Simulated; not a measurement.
Reactions of C₃H₇ClSi (`C=CC[SiH2]Cl`).

Isolated molecules relaxed with PBE0-D4/def2-TZVP; ΔE leaves out vibrations. CCSD(T)/CBS is the MP2 limit (def2-TZVPP, def2-QZVPP) plus CCSD(T) − MP2 in def2-TZVPP, frozen cores. This one scheme is used for every species. DFT in def2-TZVPP. One conformer a species, not always the lowest.

```csv
reaction,PBE0-D4 (kJ/mol),PBE-D4 (kJ/mol),CCSD/CBS(def2) (kJ/mol),CCSD(T)/CBS(def2) (kJ/mol)
`C=CC[SiH2]Cl` + `CO[SiH](O)F` → `CO[SiH](F)O[SiH2]Cl` + `C=CC`,-107,-101,-119,-116
`C=CC[SiH2]Cl` → `C=C([SiH3])CCl`,162,156,165,162
`C=CC[SiH2]Cl` → `[SiH3]C1(Cl)CC1`,173,173,191,189
`C=CC[SiH2]Cl` + `BN` → `BN[SiH2]Cl` + `C=CC`,-41,-37,-50,-48
`C=CC[SiH2]Cl` → `C[C@H]1C[Si@H]1Cl`,33,34,51,49
`C=CC[SiH2]Cl` + `CN[SiH2]F` → `CN([SiH2]F)[SiH2]Cl` + `C=CC`,-58,-55,-64,-64
```

Largest T1 diagnostic: 0.012, for `BN`.

Wall times of runs on species here: PBE0-D4/def2-TZVP vibrational analysis (7 runs), 9 s to 3.3 min each. They ran on 2 to 4 threads of AMD EPYC 7R13 or Intel Xeon 6975P-C (where recorded). Some shared hosts; development build.
